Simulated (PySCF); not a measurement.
Question: What does the PBE0-D3(BJ)/def2-TZVP structure of `B1C=CC=C1` look like in three dimensions?

Answer: 
```xyz
10
C4H5B angstrom
B     -0.1306    1.1780    0.4769
C     -1.2732    0.2287   -0.0536
C     -0.6606   -0.8864   -0.4632
C      0.8330   -0.8093   -0.2650
C      1.2009    0.3567    0.2752
H     -0.2479    2.2761    0.9314
H     -2.3432    0.3799   -0.1070
H     -1.1352   -1.7648   -0.8907
H      1.4892   -1.6290   -0.5427
H      2.2268    0.6167    0.4998
```

Any rigid rotation of these coordinates is as good. Atoms count from 1 in this order. The 5-membered ring B1–C2–C3–C4–C5 has internal angles of 104.8° to 111.8° (sum 540°, against 540° for a flat polygon); it is planar, 0.00 Å rms from its mean plane, widest ring torsion 0°. The 5 heavy atoms lie in one plane (0.001 Å rms). B1 (ring boron) is planar (angles 127.6°, 127.6° and 104.8°, sum 360.0°, 0.00 Å off the plane of its three neighbours). The 3 C–C bonds span 1.337 Å (C2=C3, drawn double) to 1.509 Å (C3–C4, drawn single), a spread of 0.172 Å.

Bonds between heavy atoms (Å): B1–C2 1.577, C2=C3 1.337, C3–C4 1.509, C4=C5 1.337, B1–C5 1.577.

Theory: PBE0-D3(BJ)/def2-TZVP geometry optimisation, gas phase in PySCF 2.14.0.

Point group: C2v (tolerance 0.08 Å). Whether it is a minimum is left open (no frequencies).

Hardware: one thread, Arm Neoverse V2 (aarch64), no GPU (shared host). Cost: 57 s of wall time, 0.78 GiB resident at most. That covers the optimisation of the geometry.
